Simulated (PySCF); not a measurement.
# Inner-shell spinors of the heavy atoms in [WO3F]- ([O]=[W-](=[O])(=[O])[F], [FO₃W]-)

Bonds: W1-O2 1.743 Å, W1-O3 1.742 Å, W1-O4 1.742 Å, W1-F5 1.914 Å.

Total charge -1.

Calculated values (PySCF 2.14.0): core levels, PBE0/pcJ-1 (dyall-v2z on W), gas phase, Gaussian nuclear model, structure from PBE0-D3(BJ)/def2-SVP.

Spinor energies are not binding energies: they lack relaxation and carry the functional's self-interaction error, while the splittings of deep shells compare well with spectra.

**Question.** List the spinor energies −ε of W1 between 25 eV and 9 keV with their spin–orbit splittings (two-component X2C with spin–orbit coupling (screened-nuclear two-electron part)).

**Answer.** 
```json
{"shell": "3s", "−ε (eV)": "2779.1", "splitting (eV)": ""}
{"shell": "3p1/2", "−ε (eV)": "2543.1", "splitting (eV)": "293.51"}
{"shell": "3p3/2", "−ε (eV)": "2249.5", "splitting (eV)": ""}
{"shell": "3d3/2", "−ε (eV)": "1853.5", "splitting (eV)": "63.56"}
{"shell": "3d5/2", "−ε (eV)": "1790.0", "splitting (eV)": ""}
{"shell": "4s", "−ε (eV)": "578.9", "splitting (eV)": ""}
{"shell": "4p1/2", "−ε (eV)": "480.6", "splitting (eV)": "68.31"}
{"shell": "4p3/2", "−ε (eV)": "412.3", "splitting (eV)": ""}
{"shell": "4d3/2", "−ε (eV)": "250.89", "splitting (eV)": "12.74"}
{"shell": "4d5/2", "−ε (eV)": "238.15", "splitting (eV)": ""}
{"shell": "4f5/2", "−ε (eV)": "34.85", "splitting (eV)": "2.27"}
{"shell": "4f7/2", "−ε (eV)": "32.58", "splitting (eV)": ""}
{"shell": "5s", "−ε (eV)": "79.42", "splitting (eV)": ""}
{"shell": "5p1/2", "−ε (eV)": "49.71", "splitting (eV)": "9.83"}
{"shell": "5p3/2", "−ε (eV)": "39.88", "splitting (eV)": ""}
```

The PBE0/pcJ-1 W:dyall-v2z NMR shielding run behind this (5 atoms in its input) took 7.8 min (wall time) on one thread of Arm Neoverse V1, with a peak memory of 1.7 GiB. The host was shared with other jobs, which can slow a run.
